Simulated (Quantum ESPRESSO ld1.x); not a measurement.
The numbers below are computed, except where a source is named.
All-electron atom: Cf III in [Rn] 5f10 (the NIST ground configuration). Level of theory: scalar-relativistic Kohn-Sham, revPBE, spin-unpolarised, spherical densities, point nucleus (ld1.x of Quantum ESPRESSO 7.5). Some entries of the table are withheld. Estimate them.

orbital,occ.,eigenvalue (eV),<1/r> (bohr^-1),<r> (bohr)
1s,2,(1),139.0,0.01236
2s,2,-26046.1,32.76,0.05189
2p,6,-21079.7,26.21,0.04936
3s,2,-6716.65,11.98,0.1341
3p,6,-5359.88,10.16,0.1401
3d,10,-4306.04,9.355,(2)
4s,2,-1782.89,5.243,0.2886
4p,6,-1341.48,4.520,0.3140
4d,10,-940.188,4.080,0.3247
4f,14,-529.205,3.741,0.3156
5s,2,-416.587,2.412,0.5888
5p,6,-276.336,2.053,0.6672
5d,10,-140.614,1.721,(3)
6s,2,-70.6129,1.018,1.301
6p,6,-38.3848,0.7840,(4)
5f,10,-18.2633,1.140,1.181
7s,0,-15.3181,0.3749,3.331
6d,0,-13.0277,0.4665,2.706

Answer. 
(1) 1s eigenvalue (eV): -135853
(2) 3d <r> (bohr): 0.1278
(3) 5d <r> (bohr): 0.7734
(4) 6p <r> (bohr): 1.644

The run behind this took 0.99 s of wall time on one thread of Intel Xeon at 2.6 GHz. The host was shared with other jobs, which can slow a run.
